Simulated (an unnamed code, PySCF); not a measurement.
Molecule: sum formula NH4Cl, net charge 0, singlet state. 
Coordinates optimised at B3LYP-D3(BJ)/def2-TZVP (unnamed code):
```
N
H 1 1.0138
H 1 1.0138 2 108.24
H 1 1.0138 2 108.24 3 -117.11
H 1 1.7322 2 110.67 4 -121.45
Cl 5 1.3422 2 155.59 1 180.00
```
Charge 0, spin multiplicity 1.

Dipole moments at this geometry, in debye (magnitudes).

```csv
level,program,dipole (D)
B97M-V/def2-TZVPD,unnamed code,4.61
B3LYP/def2-TZVPD,unnamed code,4.65
BHLYP/def2-TZVPD,unnamed code,4.64
TPSSh/def2-TZVPD,PySCF,4.67
M06-2X/def2-TZVPD,PySCF,4.65
CCSD(T)/aug-cc-pV(D+d)Z,unnamed code,4.50
```
